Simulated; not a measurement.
The gradient vanishes at this geometry of O3Zr.

```xyz
4

O     -0.1084    -0.5910    -1.9149
Zr     0.1483     0.8090    -0.8946
O      0.0583     0.3180     0.9025
O     -0.0983    -0.5360     1.9071
```
Charge 0, spin multiplicity 1.

### Question
A frequency calculation with B3LYP (VWN5)-D3(BJ)/def2-TZVP with def2 ECPs, restricted follows. What does it show?

### Answer
Minimum. Modes (cm⁻¹): 131, 237, 335, 572, 935, 1116. The finite-difference Hessian keeps the D3 coordination weights fixed. Another start of this set ends 50.5 kcal/mol lower at this level (three-dimensional, 4 bonds (1 O with 1 neighbour, 2 O with 2 neighbours, 1 Zr with 3 neighbours); Cs).  Spin–orbit coupling is left out, which matters for heavy atoms. The multiplicity was held at 1; other spin states were not compared, and one may lie lower.
